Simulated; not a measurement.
The fermium ion Fm2+ inside a hard spherical wall (all orbitals vanish at R), configuration held at [Rn] 5f12 and not refilled when levels cross. Calculated with a radial shooting solver on a logarithmic mesh with Libxc functionals: scalar-relativistic Kohn-Sham, LDA (Slater exchange, VWN5 correlation), spin-polarised, spherical densities, finite nucleus; open shells are filled with parallel spins first (spin-orbit coupling, left out, can overturn this in heavy ions); Fermi nuclear charge, rms radius 5.89 fm (estimated from 0.836 A^(1/3) + 0.57 fm). Eigenvalues in eV for spin up, with the zero of energy where the potential of the charges vanishes at infinity; a dash marks a level that is unbound or too diffuse for the functional's potential to be trusted. A positive occupied level is held by the wall or, in an anion where self-interaction has pushed it up, behind a barrier. The pressure on the wall is -dE/dV.

R (bohr)  E (hartree)  kinetic (hartree)    e(5d)    e(6s)    e(6p)    e(5f)  e(7s, empty)  e(6d, empty)  pressure (GPa)
free      -34675.4629          42349.940  -151.88  -75.463  -40.311  -20.478       -15.912       -13.378               0
20        -34675.4629          42349.940  -151.88  -75.463  -40.311  -20.478       -15.912       -13.378        < 0.0001
15        -34675.4629          42349.940  -151.88  -75.463  -40.311  -20.478       -15.912       -13.378        < 0.0001
12        -34675.4629          42349.940  -151.88  -75.463  -40.311  -20.478       -15.912       -13.378        < 0.0001
10        -34675.4629          42349.940  -151.88  -75.463  -40.311  -20.478       -15.911       -13.378        < 0.0001
8         -34675.4629          42349.940  -151.88  -75.463  -40.310  -20.477       -15.895       -13.368        0.000496
5         -34675.4579          42349.989  -151.68  -75.298  -40.166  -20.294       -14.307       -12.624            1.10
3.5       -34675.2677          42351.452  -148.71  -72.909  -37.793  -17.554        -2.105        -6.840            94.2
3         -34674.7601          42354.720  -144.09  -69.250  -33.668  -13.267        13.915         0.860             474
2.5       -34672.8220          42365.408  -133.01  -60.091  -22.230   -2.751        52.276        19.610            2670
1.5       -34623.5704          42570.834  -35.456   68.250   147.05   104.10        467.77        244.92          185000

Run times: 11 timed runs behind this needed 0.22 to 0.3 s of wall time each (median 0.27 s), on one thread (processor not recorded).
